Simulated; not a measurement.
C2H7FSn, closed shell: a trajectory.

The input file, in.yaml:

```yaml
crystal:
  periodic: [false, false, false]
  atoms:
    - {symbol: Sn, position_ang: [1.552152, -0.694388, -0.725911]}
    - {symbol: F, position_ang: [0.504678, -2.319752, -0.425083]}
    - {symbol: H, position_ang: [-1.469581, -0.495420, -0.828059]}
    - {symbol: C, position_ang: [1.356671, -0.034791, 1.341093]}
    - {symbol: C, position_ang: [-1.474972, 0.571164, -1.059589]}
    - {symbol: H, position_ang: [1.459098, 1.047926, 1.445954]}
    - {symbol: H, position_ang: [0.394144, -0.359764, 1.741104]}
    - {symbol: H, position_ang: [2.146585, -0.508987, 1.934127]}
    - {symbol: H, position_ang: [-2.501098, 0.884807, -1.251695]}
    - {symbol: H, position_ang: [-1.084423, 1.141043, -0.215696]}
    - {symbol: H, position_ang: [-0.883151, 0.768062, -1.956245]}
basis:
  gaussian: {orbitals: def2-SVP}
hamiltonian: {xc: pbe0, dispersion: d4}
md: {n_steps: 30, timestep: 0.75, temperature: 300, ensemble: npt, seed: 842, initial_velocities: maxwell_boltzmann}
```

Command:

```bash
dft run in.yaml --threads 8 --pin off --events-out ev --progress --plain --max-ram 19148MiB
```

Output of the program:

```
Error: YAML parse error: error: line 18 column 63: unknown variant `npt`, expected one of nve, nve_milne, nvt_langevin, nvt_nose_hoover, npt_langevin
  --> <input>:18:63
   |
16 |   gaussian: {orbitals: def2-SVP}
17 | hamiltonian: {xc: pbe0, dispersion: d4}
18 | md: {n_steps: 30, timestep: 0.75, temperature: 300, ensemble: npt, seed: 842, initial_velocities: maxwell_boltzmann}
   |                                                               ^ unknown variant `npt`, expected one of nve, nve_milne, nvt_langevin, nvt_nose_hoover, npt_langevin
```

Hardware: 8 CPU threads of an Intel Xeon 6975P-C, shared host. Wall time about 0.05 s.


The program refused the input. The ensemble's name is not one that the program knows.